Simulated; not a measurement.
Consider the cleavage of the Si–Si bond: `NC1=C[SiH]1[SiH3]` + `N=C(O)CO` → `OC/C(O)=N\[SiH3]` + `NC1=C[SiH2]1`.

Calculated with an electronic-structure code (gas phase, PBE0-D4/def2-TZVP geometries, no zero-point term in ΔE). CCSD(T)/CBS adds triple-zeta CCSD(T) − MP2 to the extrapolated MP2 energy (def2 sets, frozen cores). Functionals use def2-TZVPP. B3LYP here is the variant with VWN-RPA as its local correlation; programs differ in this. One conformer a species, not always the lowest.

`NC1=C[SiH]1[SiH3]`:

Cartesian coordinates in Å:
```
N 1.174 -2.015 -0.696
C 0.992 -0.814 -0.113
C 1.590 0.382 -0.038
Si 0.036 0.378 0.875
Si -1.916 1.340 0.025
H 2.070 -2.242 -1.096
H 0.609 -2.790 -0.403
H 2.492 0.846 -0.410
H 0.007 0.245 2.362
H -3.128 0.608 0.491
H -2.050 2.756 0.466
H -1.879 1.306 -1.462
```

`N=C(O)CO`:

Cartesian coordinates in Å:
```
N -0.681 -0.402 1.604
C -0.403 -0.250 0.385
O -1.095 -0.922 -0.555
C 0.614 0.660 -0.252
O 1.286 0.074 -1.335
H -0.069 0.150 2.197
H -1.732 -1.479 -0.086
H 1.365 0.932 0.491
H 0.089 1.580 -0.552
H 0.626 -0.343 -1.897
```

`OC/C(O)=N\[SiH3]`:

Z-matrix (Å, degrees):
```
C
C 1 1.510
O 1 1.397 2 113.3
H 1 1.093 2 107.9 3 -118.9
H 1 1.097 2 108.3 3 126.1
N 2 1.253 1 129.0 3 1.4
O 2 1.345 1 109.4 3 -178.7
H 3 0.961 1 109.3 2 74.8
Si 6 1.726 2 132.1 1 2.3
H 7 0.967 2 106.2 1 -179.0
H 9 1.494 6 112.9 2 -60.1
H 9 1.485 6 106.6 2 -176.6
H 9 1.485 6 112.8 2 64.9
```

`NC1=C[SiH2]1`:

Cartesian coordinates in Å:
```
N -0.394 0.937 -1.348
C -0.145 0.149 -0.284
C -0.654 -0.950 0.300
Si 0.730 -0.303 1.236
H -1.027 0.621 -2.064
H 0.294 1.611 -1.629
H -1.462 -1.642 0.105
H 2.090 -0.903 1.194
H 0.569 0.481 2.489
```

Is it downhill or uphill in electronic energy at CCSD(T)/CBS, and by how much? (Estimate.)

The program gave: Downhill: ΔE = -10.5 kcal/mol.

What do these levels give: PBE0-D4, ωB97X-V, B2PLYP, PBE0, B3LYP, MP2/def2-QZVPP? (An estimate is asked.)

The program gave: PBE0-D4 -8.1, ωB97X-V -10.7, B2PLYP -11.3, PBE0 -7.8, B3LYP -10.3, MP2/def2-QZVPP -12.6 kcal/mol.

Largest T1 diagnostic among the species: 0.014.

The D4 term adds −0.8 kcal/mol with B3LYP and −0.4 kcal/mol with PBE0; it sums over pairs of atoms, weighted by their polarisabilities, and B3LYP, whose exchange is more repulsive, gets the larger term. From PBE to PBE0 (25 % exact exchange), in def2-TZVPP and without D4, ΔE moves by −1.3 kcal/mol. In def2-TZVPP, CCSD(T) changes the Hartree–Fock value by +3.7 kcal/mol (the triples alone add +0.4 kcal/mol) and MP2 changes it by +1.6 kcal/mol.

Wall times of runs on species here (9 to 13 atoms): PBE0-D4/def2-TZVPP single point (4 runs), 1.9 to 7 s each on 2 to 4 threads, plus one NVIDIA H100 GPU for one of the runs; MP2/def2-QZVPP single point (4 runs), 9 to 26 s each on 2 to 4 threads, plus one NVIDIA H100 GPU for one of the runs; PBE0-D4/def2-TZVP relaxation (4 runs), 26 to 32 s each on 2 to 4 threads, plus one NVIDIA H100 GPU for one of the runs; PBE0-D4/def2-TZVP vibrational analysis, 2 min on 2 threads. They ran on AMD EPYC 7R13 or Arm Neoverse V1. The hosts and some GPUs were shared, so the times are rough. The program was a development build.
